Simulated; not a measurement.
All-electron atom: Co3+ in [Ar] 3d6 (the NIST ground configuration). All-electron calculation, non-relativistic Kohn-Sham, PBE, spin-unpolarised, spherical densities, point nucleus. Program: a radial shooting solver on a logarithmic mesh with Libxc functionals.

Normalised radial functions P(r) = r R(r), r in bohr:

| r | 2s |
|---|---|
| 0.002365 | 0.1854 |
| 0.003006 | 0.2315 |
| 0.003821 | 0.2878 |
| 0.004858 | 0.3555 |
| 0.006176 | 0.4356 |
| 0.007788 | 0.5248 |
| 0.009901 | 0.6281 |
| 0.01259 | 0.7385 |
| 0.016 | 0.8480 |
| 0.02034 | 0.9432 |
| 0.02586 | 1.0035 |
| 0.03287 | 1.0007 |
| 0.04179 | 0.9004 |
| 0.05312 | 0.6677 |
| 0.06753 | 0.2795 |
| 0.08517 | -0.2382 |
| 0.1083 | -0.8688 |
| 0.1376 | -1.4852 |
| 0.175 | -1.9333 |
| 0.2224 | -2.0711 |
| 0.2828 | -1.8478 |
| 0.3595 | -1.3554 |
| 0.457 | -0.7959 |
| 0.5809 | -0.3598 |
| 0.7385 | -0.1185 |
| 0.9388 | -0.0266 |
| 1.184 | -0.0040 |
| 1.505 | -0.0003 |
| 1.913 | 0.0000 |
| 2.432 | 0.0000 |
| 3.092 | 0.0000 |

2s: eigenvalue -922.24 eV, 1 radial node at r = 0.0771 bohr, <r> = 0.259 bohr, 90 % of the charge inside 0.400 bohr.

The calculation behind this took 0.06 s of wall time on one thread (processor not recorded).
